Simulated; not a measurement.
Hs5+, 103 electrons, occupied as [Xe] 4f14 5d10 5f14 6p6 6d5 (not the ground configuration). Method: scalar-relativistic Kohn-Sham, BLYP, spin-polarised, spherical densities, finite nucleus; open shells are filled with parallel spins first (spin-orbit coupling, left out, can overturn this in heavy ions); Fermi nuclear charge, rms radius 5.97 fm (estimated from 0.836 A^(1/3) + 0.57 fm); computed with a radial shooting solver on a logarithmic mesh with Libxc functionals.

Unscreened Slater integrals over Kohn-Sham orbitals (cm^-1). They are taken over the spin-up orbitals.

F0(6d,6d): 120680
F2(6d,6d): 66058
F4(6d,6d): 45042
F0(6d,5f): 147480
F2(6d,5f): 47800
F4(6d,5f): 24692
G1(6d,5f): 17792
G3(6d,5f): 15904
G5(6d,5f): 12815
F0(6d,6p): 134780
F2(6d,6p): 68766
G1(6d,6p): 78232
G3(6d,6p): 49837
F0(6d,5d): 151380
F2(6d,5d): 38819
F4(6d,5d): 17537
G0(6d,5d): 7003.5
G2(6d,5d): 9167.5
G4(6d,5d): 7986.1
F0(5f,5f): 251550
F2(5f,5f): 128030
F4(5f,5f): 85146
F6(5f,5f): 63173
F0(5f,6p): 184250
F2(5f,6p): 76344
G2(5f,6p): 38895
G4(5f,6p): 30718
F0(5f,5d): 276180
F2(5f,5d): 139100
F4(5f,5d): 92576
G1(5f,5d): 171650
G3(5f,5d): 107690
G5(5f,5d): 77546
F0(6p,6p): 158530
F2(6p,6p): 87443
F0(6p,5d): 191880
F2(6p,5d): 65908
G1(6p,5d): 18119
G3(6p,5d): 17831
F0(5d,5d): 310040
F2(5d,5d): 163710
F4(5d,5d): 112150

Derived for the open shells (J is the average intra-shell exchange parameter used in DFT+U). 6d: Racah B = F2/49 - 5 F4/441 = 837.4 cm^-1, C = 35 F4/441 = 3575 cm^-1, C/B = 4.27, F4/F2 = 0.682, J = (F2 + F4)/14 = 7936 cm^-1.

Time and hardware: the calculation behind this needed 0.41 s of wall time on one thread (processor not recorded).
